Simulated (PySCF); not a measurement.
One of the candidates below gave these computed data.

All candidates are C7H14P (charge +1).

| technique | computed result |
| --- | --- |
| 13C NMR | chemical shifts (computed TMS as zero) by class: 147.1 (1 C), 126.7 (1 C), 39.1 (1 C), 36.6 (1 C), 21.4 (1 C), 12.0 (2 C) ppm [GIAO PBE0/pcSseg-1] |
| NMR, other nuclei | isotropic shieldings of nuclei other than C and H, by class: 287 (1 P) ppm [GIAO PBE0/pcSseg-1] |
| 1H NMR | chemical shifts (computed TMS as zero) by class: 5.90 (1 H), 3.29 (2 H), 2.99 (2 H), 2.26 (3 H), 2.10 (6 H) ppm [GIAO PBE0/pcSseg-1] |
| Rotational structure | rotational constants A, B, C: 2.930, 1.145, 1.104 GHz [GFN2-xTB] |

The electronic properties come from PySCF, for the isolated species, density fitting. Levels stand in brackets. Geometry: GFN2-xTB; no solvent, vibrations or thermal averaging. GFN2-xTB frequencies show an imaginary mode (21i cm⁻¹), so this geometry is no minimum at that level. NMR classes are plain means over equivalent atoms (diastereotopic ones count apart unless rotation or inversion swaps them), as if these changed places fast.

Task: Which candidate is it?
A. `CC1=CC[P+](C)(C)C1`
B. `CCC[P@@H+]1C=C1CC`
C. `C#CC[P@H+](C)C(C)C`
D. `C=C[C@@H]1C[P@H+](C)[C@H]1C`

Result: A. It is `CC1=CC[P+](C)(C)C1`. Numbering: `[CH3:1][C:2]1=[CH:3][CH2:4][P+:5]([CH3:6])([CH3:7])[CH2:8]1`. 7 carbons fall into 6 classes; from least to most shielded: fully substituted alkene carbon [C2] (147.1 ppm), alkene CH carbon [C3] (126.7 ppm), ring sp3 carbon bound to phosphorus [C8] (39.1 ppm), ring sp3 carbon bound to phosphorus [C4] (36.6 ppm), allylic carbon [C1] (21.4 ppm), chain sp3 carbon bound to phosphorus [C6/C7] (12.0 ppm, 2 C). Hydrogen classes from least to most shielded: 1 H on an alkene CH carbon, C3 (5.90 ppm), 2 H on an sp3 carbon bound to phosphorus, C4 (3.29 ppm), 2 H on an sp3 carbon bound to phosphorus, C8 (2.99 ppm), 3 H on an allylic carbon, C1 (2.26 ppm, a mean of values up to 0.5 ppm apart in this geometry), 6 H on 2 like atoms (sp3 carbon bound to phosphorus), C6/C7 (2.10 ppm). The other shieldings belong to: 287 ppm, phosphonium phosphorus [P5]. The optimised geometry has point group Cs and is an asymmetric top.

The others, at the same levels:
- `C#CC[P@H+](C)C(C)C` fails: it has 7 carbon classes against 6; its computed 13C shifts are 90.6 (1 C), 70.3 (1 C), 30.4 (1 C), 19.0 (1 C), 18.8 (1 C), 13.4 (1 C), 2.3 (1 C) ppm, 1H shifts are 4.93 (1 H), 3.66 (1 H), 3.12 (1 H), 2.46 (1 H), 2.35 (1 H), 2.24 (3 H), 1.58 (3 H), 1.57 (3 H) ppm and rotational constant A is 3.217 GHz (against 2.930 GHz).
- `C=C[C@@H]1C[P@H+](C)[C@H]1C` fails: it has 7 carbon classes against 6; its computed 13C shifts are 142.6 (1 C), 134.4 (1 C), 50.0 (1 C), 49.9 (1 C), 28.4 (1 C), 17.9 (1 C), 9.3 (1 C) ppm, 1H shifts are 6.10 (1 H), 6.01 (1 H), 5.99 (1 H), 5.89 (1 H), 3.21 (1 H), 3.21 (1 H), 3.06 (1 H), 2.74 (1 H), 2.34 (3 H), 1.73 (3 H) ppm and smallest rotational constant is 0.884 GHz (against 1.104 GHz).
- `CCC[P@@H+]1C=C1CC` fails: it has 7 carbon classes against 6; its computed 13C shifts are 156.2 (1 C), 120.4 (1 C), 39.0 (1 C), 27.0 (1 C), 21.1 (1 C), 19.5 (1 C), 13.4 (1 C) ppm, 1H shifts are 8.29 (1 H), 4.74 (1 H), 3.69 (1 H), 3.27 (1 H), 3.21 (1 H), 2.41 (1 H), 1.91 (1 H), 1.83 (3 H), 1.81 (1 H), 1.55 (3 H) ppm and rotational constant A is 3.281 GHz (against 2.930 GHz).

Each candidate is one conformer, not necessarily the lowest. Dipoles, sizes and rotational constants follow the conformer. The torsions of the flexible species, by atom-mapped SMILES:
- `[CH:1]#[C:2][CH2:3][P@H+:4]([CH3:5])[CH:6]([CH3:7])[CH3:8]`: C2–C3–P4–C5 -53°, C3–P4–C6–C7 179°
- `[CH2:1]=[CH:2][C@@H:3]1[CH2:4][P@H+:5]([CH3:6])[C@H:7]1[CH3:8]`: C1–C2–C3–C4 -126°
- `[CH3:1][CH2:2][CH2:3][P@@H+:4]1[CH:5]=[C:6]1[CH2:7][CH3:8]`: C1–C2–C3–P4 -57°, C2–C3–P4–C5 169°, C5–C6–C7–C8 1°

The conformers of `CC1=CC[P+](C)(C)C1` aren't listed.

Time and hardware: 4 timed runs behind this (PBE0/pcSseg-1 NMR shielding; inputs of 22 atoms) needed 42 s to 2.1 min of wall time each, on one thread of various Arm Neoverse and Intel Xeon processors (where recorded). Some hosts were shared with other jobs, which can slow a run.
